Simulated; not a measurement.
Reactions of CH$_{3}$AlFN (`N=[C](F)[AlH2]`).

Isolated molecules relaxed with PBE0-D4/def2-TZVP; ΔE leaves out vibrations. CCSD(T)/CBS adds triple-zeta CCSD(T) − MP2 to the extrapolated MP2 energy (def2 sets, frozen cores). This one scheme is used for every species, atoms too. DFT in def2-TZVPP. Open shells (•) are unrestricted, without spin–orbit coupling. Spin–orbit coupling would lower the free atoms: a little for Al, C, F. Each species was taken in one conformer, which may not be the lowest.

| reaction | CCSD/CBS(def2) (kJ/mol) | r2SCAN-D4 (kJ/mol) | B2PLYP (kJ/mol) |
| --- | --- | --- | --- |
| `N=[C](F)[AlH2]` + SiH₄ → `N=[C]([AlH2])[SiH3]` + H–F | -10 | 10 | 5 |
| `N=[C](F)[AlH2]` + H₂ → `[AlH3]` + `N=CF` | -19 | -12 | -18 |
| `N=[C](F)[AlH2]` + `[AlH2][SH]` → `[AlH2][S][AlH2]` + `N=CF` | -124 | -125 | -120 |
| `N=[C](F)[AlH2]` + `OC[SiH](F)F` → `F[SiH](F)C[O][AlH2]` + `N=CF` | -143 | -142 | -145 |
| `N=[C](F)[AlH2]` → Al• + C• + F• + 3 H• + N• | 2289 | 2343 | 2319 |
| `N=[C](F)[AlH2]` + ethylene → `C=CC(=N)F` + `[AlH3]` | 1 | -9 | -2 |
| `N=[C](F)[AlH2]` + H₂ → `N=[CH][AlH2]` + H–F | -47 | -17 | -32 |
| `N=[C](F)[AlH2]` + NH₃ → `N=C(N)F` + `[AlH3]` | 8 | -7 | 1 |
| `N=[C](F)[AlH2]` + `C=C(N)[SiH3]` → `C=C([SiH3])[NH][AlH2]` + `N=CF` | -100 | -100 | -99 |
| `N=[C](F)[AlH2]` + `OB[SiH3]` → `OB[SiH2][AlH2]` + `N=CF` | -9 | -17 | -6 |

**Question.** Give the CCSD(T)/CBS values in the same order. (Best estimate.)

**Answer.** The calculation gave: -13, -13, -124, -140, 2339, 1, -43, 10, -100, -10 kJ/mol.

Largest T1 diagnostic: 0.018, for Al•.

Wall-clock times of runs on species here (2 to 13 atoms): PBE0-D4/def2-TZVPP single point (20 runs), 0.05 to 3.8 s each on 2 to 4 threads; PBE0-D4/def2-TZVP vibrational analysis (17 runs), 0.15 s to 2.5 min each on 2 threads. They ran on various AMD EPYC and Arm Neoverse processors (where recorded). Some hosts were shared with other jobs. The program was a development build.
